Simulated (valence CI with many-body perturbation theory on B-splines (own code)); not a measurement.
# Sg74+: calculated level list

Computed by configuration interaction combined with many-body perturbation theory (CI+MBPT): four valence electrons over a frozen Dirac-Fock core [Ar] 3d10, radial functions for each j: 11 s, 11 p, 10 d, 8 f, 5 g, 2 h, with the one-electron correlation potential Σ1 (screened to all orders), the two-electron term Σ2, the three-electron term Σ3, Breit, model QED; selected single and double excitations, second order for the rest, scaled by the run's own slope (own B-spline code, finite nucleus).

The last digits are not significant, and no measured levels were compared; by estimate large intervals hold to a few tenths of a per cent, small ones and those within an open d or f shell to about a per cent. Among the levels kept, up to 590 cm⁻¹ of a level comes from second order outside the variational space, and about a tenth of that is noise between levels of different J, which matters for small intervals.

Levels 1 to 45 of 170, with energies above the lowest level, (4s^2 4p1/2^2) J=0. "Leading %" is the weight of the configuration and term that name the level; weights of strongly mixed levels are sums over their largest components and can fall short. In the jj column 3d3/2^4 stands for four electrons in 3d with j = 3/2. Lifetimes count E1, E2, E3, M1 and M2 decay at the calculated energies, and are blank where another channel may lead or the interval is too uncertain; long ones can be off by a factor of two.

| No. | Configuration | Term | J | E (Ry) | Leading % | Lifetime | Leading jj |
| --- | --- | --- | --- | --- | --- | --- | --- |
| 1 | 4s2 4p2 | 3P | 0 | 0.00 | 67 |  | 4s^2 4p1/2^2 (100 %) |
| 2 | 4s2 4p2 | 3P | 1 | 50.18 | 100 | 563 ps | 4s^2 4p1/2 4p3/2 (100 %) |
| 3 | 4s2 4p2 | 1D | 2 | 50.67 | 66 | 2.81 ns | 4s^2 4p1/2 4p3/2 (100 %) |
| 4 | 4s 4p3 | 3P° | 2 | 64.31 | 49 | 12.1 ps | 4s 4p1/2^2 4p3/2 (99 %) |
| 5 | 4s 4p3 | 1P° | 1 | 66.00 | 30 | 102 fs | 4s 4p1/2^2 4p3/2 (94 %) |
| 6 | 4s2 4p 4d | 3F° | 2 | 70.11 | 75 | 16.1 ps | 4s^2 4p1/2 4d3/2 (100 %) |
| 7 | 4s2 4p 4d | 3D° | 1 | 72.52 | 48 | 30.7 fs | 4s^2 4p1/2 4d3/2 (94 %) |
| 8 | 4s2 4p 4d | 3P° | 2 | 80.88 | 47 | 539 fs | 4s^2 4p1/2 4d5/2 (99 %) |
| 9 | 4s2 4p 4d | 3F° | 3 | 81.05 | 48 | 663 fs | 4s^2 4p1/2 4d5/2 (100 %) |
| 10 | 4s 4p2 4d | 3D | 1 | 84.39 | 48 | 5.63 ps | 4s 4p1/2^2 4d3/2 (100 %) |
| 11 | 4s 4p2 4d | 3D | 2 | 84.91 | 30 | 5.50 ps | 4s 4p1/2^2 4d3/2 (99 %) |
| 12 | 4s 4p2 4d | 3D | 3 | 94.85 | 38 | 654 fs | 4s 4p1/2^2 4d5/2 (98 %) |
| 13 | 4s 4p2 4d | 3D | 2 | 95.84 | 26 | 603 fs | 4s 4p1/2^2 4d5/2 (99 %) |
| 14 | 4s2 4p2 | 3P | 2 | 101.18 | 62 | 23.0 ps | 4s^2 4p3/2^2 (94 %) |
| 15 | 4s2 4p 4f | 3G | 3 | 101.94 | 73 | 838 fs | 4s^2 4p1/2 4f5/2 (100 %) |
| 16 | 4s2 4p2 | 1S | 0 | 102.38 | 67 | 124 ps | 4s^2 4p3/2^2 (99 %) |
| 17 | 4s2 4p 4f | 3F | 2 | 102.86 | 43 | 891 fs | 4s^2 4p1/2 4f5/2 (93 %) |
| 18 | 4s2 4p 4f | 3D | 3 | 105.48 | 53 | 1.37 ps | 4s^2 4p1/2 4f7/2 (98 %) |
| 19 | 4s2 4p 4f | 3G | 4 | 105.53 | 42 | 1.75 ps | 4s^2 4p1/2 4f7/2 (100 %) |
| 20 | 4s 4p3 | 3D° | 2 | 113.82 | 50 | 252 fs | 4s 4p1/2 4p3/2^2 (98 %) |
| 21 | 4s 4p3 | 3D° | 3 | 114.90 | 93 | 314 fs | 4s 4p1/2 4p3/2^2 (93 %) |
| 22 | 4s 4p3 | 3P° | 0 | 115.61 | 95 | 135 fs | 4s 4p1/2 4p3/2^2 (95 %) |
| 23 | 4s 4p2 4f | 3F° | 2 | 116.14 | 32 | 203 fs | 4s 4p1/2^2 4f5/2 (79 %) |
| 24 | 4s 4p2 4f | 3F° | 3 | 116.58 | 27 | 706 fs | 4s 4p1/2^2 4f5/2 (94 %) |
| 25 | 4s 4p3 | 3P° | 1 | 116.65 | 38 | 76.2 fs | 4s 4p1/2 4p3/2^2 (95 %) |
| 26 | 4s 4p3 | 1D° | 2 | 116.88 | 55 | 72.2 fs | 4s 4p1/2 4p3/2^2 (72 %) |
| 27 | 4s 4p3 | 3S° | 1 | 116.94 | 32 | 46.1 fs | 4s 4p1/2 4p3/2^2 (99 %) |
| 28 | 4s 4p2 4f | 3F° | 4 | 119.58 | 40 | 1.56 ps | 4s 4p1/2^2 4f7/2 (100 %) |
| 29 | 4s 4p2 4f | 3F° | 3 | 120.06 | 25 | 1.37 ps | 4s 4p1/2^2 4f7/2 (99 %) |
| 30 | 4s2 4p 4d | 3D° | 2 | 122.33 | 49 | 34.3 fs | 4s^2 4p3/2 4d3/2 (91 %) |
| 31 | 4s2 4p 4d | 3F° | 3 | 122.47 | 50 | 53.5 fs | 4s^2 4p3/2 4d3/2 (98 %) |
| 32 | 4s2 4p 4d | 3P° | 0 | 122.56 | 95 | 43.2 fs | 4s^2 4p3/2 4d3/2 (95 %) |
| 33 | 4s2 4p 4d | 3P° | 1 | 122.57 | 53 | 40.9 fs | 4s^2 4p3/2 4d3/2 (95 %) |
| 34 | 4s2 4p 4d | 3F° | 4 | 130.58 | 99 | 221 ps | 4s^2 4p3/2 4d5/2 (99 %) |
| 35 | 4p4 | 3P | 2 | 130.74 | 58 | 72.4 fs | 4p1/2^2 4p3/2^2 (86 %) |
| 36 | 4s2 4p 4d | 1D° | 2 | 131.30 | 44 | 847 fs | 4s^2 4p3/2 4d5/2 (99 %) |
| 37 | 4p4 | 1S | 0 | 131.76 | 55 | 74.2 fs | 4p1/2^2 4p3/2^2 (83 %) |
| 38 | 4s2 4p 4d | 3D° | 3 | 132.62 | 66 | 313 fs | 4s^2 4p3/2 4d5/2 (98 %) |
| 39 | 4s2 4p 4d | 1P° | 1 | 133.07 | 62 | 469 fs | 4s^2 4p3/2 4d5/2 (98 %) |
| 40 | 4s 4p2 4d | 5D | 1 | 133.42 | 49 | 2.08 ps | 4s 4p1/2 4p3/2 4d3/2 (100 %) |
| 41 | 4s 4p2 4d | 5D | 0 | 133.45 | 77 | 490 fs | 4s 4p1/2 4p3/2 4d3/2 (91 %) |
| 42 | 4s 4p2 4d | 5F | 2 | 133.50 | 42 | 306 fs | 4s 4p1/2 4p3/2 4d3/2 (94 %) |
| 43 | 4s 4p2 4d | 5F | 3 | 133.84 | 40 | 1.36 ps | 4s 4p1/2 4p3/2 4d3/2 (99 %) |
| 44 | 4s 4p2 4d | 3G | 4 | 134.90 | 33 | 6.85 ps | 4s 4p1/2 4p3/2 4d3/2 (98 %) |
| 45 | 4s 4p2 4d | 3F | 2 | 135.76 | 61 | 76.1 fs | 4s 4p1/2 4p3/2 4d3/2 (96 %) |

The ionisation energy to 4s2 4p 2P°_1/2 of the next ion comes out as 6464 eV (NIST: 6460 ± 90 eV (theoretical)). All 170 levels together are meant to be complete up to 178.30 Ry.

Cost: the run behind this took 2.6 min of wall time on one thread of Arm Neoverse V1. The host was shared with other jobs.
